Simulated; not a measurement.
`O[SiH2][SiH2]O[SiH3]` + HBr → `O[SiH2][SiH2]Br` + `O[SiH3]`  (ligand exchange at the Si–O bond)

Computed with an electronic-structure code on PBE0-D4/def2-TZVP structures; ΔE is electronic, products minus reactants. CBS: MP2 limit from def2 TZ/QZ plus the TZ coupled-cluster correction, frozen cores. DFT in def2-TZVPP. B3LYP here is the variant with VWN-RPA as its local correlation; programs differ in this. HSE06 is defined as in plane-wave codes. For Br outer-core shells are correlated without core-valence functions, which leaves a few kJ/mol of doubt a bond. Scalar relativity is left out up to krypton. One conformer a species, not always the lowest.

(1) Is it downhill or uphill in electronic energy at CCSD(T)/CBS, and by how much? (Estimate.)

(2) What do these levels give: LDA (SPW92), revPBE-D4, r2SCAN-D4, r2SCAN0-D4, CAM-B3LYP-D4, PBE, PBE0, B3LYP, HSE06, BHLYP, RPA@PBE/def2-TZVPP, MP2/def2-TZVPP? (An estimate is asked.)

(3) What do rigid-rotor, harmonic-oscillator terms from PBE0-D4/def2-TZVP frequencies (298.15 K, 1 bar) make of the CCSD(T)/CBS value? (Best estimate.)

Largest T1 diagnostic among the species: 0.012.

## Answers

(1) The calculation gave: Nearly level: ΔE = -0.2 kJ/mol.

(2) The program gave: LDA (SPW92) -3.4, revPBE-D4 -5.7, r2SCAN-D4 -1.3, r2SCAN0-D4 -1.8, CAM-B3LYP-D4 11.4, PBE -10.6, PBE0 -9.2, B3LYP 2.4, HSE06 -9.6, BHLYP 5.7, RPA@PBE/def2-TZVPP 9.5, MP2/def2-TZVPP 0.1 kJ/mol.

(3) The program gave: ΔZPE = +9.1 kJ/mol, ΔH = +6.4 kJ/mol, ΔS = 7 J/(mol·K), ΔG = +4.5 kJ/mol. Modes under 50 cm⁻¹ make the entropy rough.

From BLYP to BHLYP (50 % exact exchange), in def2-TZVPP and without D4, ΔE moves by +4.4 kJ/mol. Leaving LDA and LC-ωPBE aside and taking each functional with its dispersion term where it has one, the values, not all of them listed here, spread over 18.6 kJ/mol, from PBE-D4 to CAM-B3LYP-D4. LDA lies +7.2 kJ/mol from PBE without D4.

Wall times of runs on species here (2 to 13 atoms): revPBE-D4/def2-TZVPP single point (4 runs), 0.59 to 3 s each; LC-wPBE/def2-TZVPP single point (3 runs), 0.55 to 3.8 s each; PBE0-D4/def2-TZVPP single point (4 runs), 0.5 to 4.9 s each; B3LYP-D4/def2-TZVPP single point (4 runs), 0.55 to 8 s each; PBE0-D4/def2-TZVP relaxation (4 runs), 2.5 s to 3.7 min each; CCSD(T)/def2-TZVPP single point (4 runs), 0.89 s to 6 min each. They ran on 2 to 4 threads of AMD EPYC 7R13 or Arm Neoverse V1 (where recorded). Some hosts were shared, and the program was a development build.
